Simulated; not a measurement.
Task: Charge is removed step by step from the 4d down level of neutral tin, starting from [Kr] 4d(up 5, down 5) 5s2 5p2. Calculated with a radial shooting solver on a logarithmic mesh with Libxc functionals: scalar-relativistic Kohn-Sham, BLYP, spin-polarised, spherical densities, finite nucleus; open shells are filled with parallel spins first (spin-orbit coupling, left out, can overturn this in heavy ions); Fermi nuclear charge, rms radius 4.6519 fm. At the starting occupation the eigenvalue is -25.373 eV. Estimate the energy to remove one whole electron from this level, the eigenvalue at the end, and how far E(n) bends from a straight line.

Result: Delta-SCF 32.003 eV; final eigenvalue -39.015 eV; the deviation from the straight line is -1.708 eV at 0.5 electron removed, the largest on the grid computed. Slater's transition state (half an electron removed) gives 31.918 eV. Integrating minus the eigenvalue over the occupation (Janak's theorem) gives 32.009 eV. In this scalar-relativistic scheme the density is built from large components alone, so the theorem holds only approximately. The mean slope of the eigenvalue, de/dn, is 13.6 eV per electron.

Run times: 9 timed runs behind this took 0.22 to 0.25 s of wall time each (median 0.24 s), on one thread (processor not recorded).
